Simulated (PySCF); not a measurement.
Np⁶⁶⁺: ionisation energy

Np⁶⁶⁺ [Ar] 3d9 [3d3/2^4 3d5/2^5, M_J = 5/2] → Np⁶⁷⁺ [Ar] 3d8 [3d3/2^4 3d5/2^4, M_J = 4], as a difference of total energies. All numbers are calculated (PySCF 2.14, the two-component X2C-1e Hamiltonian, in an uncontracted even-tempered set (15 s from 23 bohr⁻², ratio 2.8; 13 p from 29 bohr⁻², ratio 2.8; 8 d from 29 bohr⁻², ratio 2.8; 3 f from 100 bohr⁻², ratio 3)). Correlated levels: [Ne] frozen; the 72 highest virtual spinors dropped. "Screened" scales the spin-orbit matrix elements by Boettger's factors to mimic the two-electron term; Breit and QED terms are absent.

```
                    method  ionisation energy (eV)
           GHF (spin-free)                  7855.4
          GMP2 (spin-free)                  7856.8
 GHF (screened spin-orbit)                  7776.0
GMP2 (screened spin-orbit)                  7777.5
```

Breit and QED terms and the two-electron picture change are absent.

The spin-free rows relax to the high-spin LS determinant and lack the spin-orbit shift.

The labels give the starting determinants; with spin-orbit coupling the two ends relaxed to ⟨J²⟩ = 8.75, ⟨L²⟩ = 6.18, ⟨S²⟩ = 0.93 and ⟨J²⟩ = 20.00, ⟨L²⟩ = 13.50, ⟨S²⟩ = 1.84.

For comparison: 7770 ± 40 eV (theoretical estimate listed by NIST; NIST Atomic Spectra Database, ionization energies).
